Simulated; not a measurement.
Reaction (ligand exchange at the Sn–Cl bond): `[CH3][Sn]([F])([F])[Cl]` + HI → `[CH3][Sn]([F])([F])[I]` + HCl

Calculated with an electronic-structure code (gas phase, PBE0-D4/def2-TZVP geometries, no zero-point term in ΔE). CCSD(T)/CBS adds triple-zeta CCSD(T) − MP2 to the extrapolated MP2 energy (def2 sets, frozen cores). This one scheme is used for every species. Functionals use def2-TZVPP. Elements past krypton have def2 core potentials. For I, Sn outer-core shells are correlated without core-valence functions, which leaves a few kJ/mol of doubt a bond.

`[CH3][Sn]([F])([F])[Cl]`:

```xyz
8

C     1.151    0.346    0.260
Sn   -0.810   -0.261   -0.209
F    -1.313    0.283   -1.961
F    -0.960   -2.157   -0.280
Cl   -2.488    0.455    1.183
H     1.824   -0.082   -0.480
H     1.196    1.433    0.231
H     1.400   -0.017    1.256
```

HI:

```xyz
2

I    -0.418    0.174   -0.666
H     0.418   -0.174    0.666
```

`[CH3][Sn]([F])([F])[I]`:

Cartesian coordinates in Å:
```
C -0.698 -0.952 0.410
Sn 0.434 0.681 -0.306
F 0.202 0.844 -2.193
F -0.310 2.312 0.346
I 3.031 0.766 0.168
H -0.306 -1.870 -0.026
H -1.732 -0.797 0.106
H -0.621 -0.984 1.495
```

HCl:

```xyz
2

Cl    0.359    0.475    0.234
H    -0.359   -0.475   -0.234
```

(1) Is it downhill or uphill in electronic energy at CCSD(T)/CBS, and by how much? (Estimate.)

(2) What do these levels give: PBE-D4, ωB97X-V, B2PLYP, PBE-QIDH, PBE, revPBE, r2SCANh, LC-ωPBE, CCSD(T)/def2-SVP, MP2/def2-TZVPP, CCSD/def2-TZVPP, CCSD/CBS(def2)? (Estimate.)

Largest T1 diagnostic among the species: 0.013.

Answers

(1) Computed: Downhill: ΔE = -25.8 kJ/mol.

(2) The calculation gave: PBE-D4 -23.1, ωB97X-V -17.6, B2PLYP -19.7, PBE-QIDH -22.5, PBE -21.4, revPBE -20.7, r2SCANh -20.9, LC-ωPBE -17.2, CCSD(T)/def2-SVP -18.5, MP2/def2-TZVPP -24.1, CCSD/def2-TZVPP -16.9, CCSD/CBS(def2) -25.1 kJ/mol.

Leaving LDA and LC-ωPBE aside and taking each functional with its dispersion term where it has one, the values, not all of them listed here, spread over 12.6 kJ/mol, from HSE06-D4 to B97M-V. At CCSD(T), def2-SVP lies +7.3 kJ/mol from the extrapolated value and def2-TZVPP +8.1 kJ/mol.

Wall-clock times of runs on species here (2 to 8 atoms): PBE-D4/def2-TZVPP single point (4 runs), 0.25 to 2.9 s each on 2 to 4 threads; LC-wPBE/def2-TZVPP single point, 3.2 s on 2 threads; wB97X-V/def2-TZVPP single point (4 runs), 0.6 to 9 s each on 2 to 4 threads; PBE0-D4/def2-TZVP relaxation (4 runs), 0.65 to 30 s each on 2 to 4 threads, plus one NVIDIA H100 GPU for one of the runs. They ran on AMD EPYC 7R13 or Arm Neoverse V2 (where recorded). Some hosts and some GPUs were shared, so the times are rough. The program was a development build.
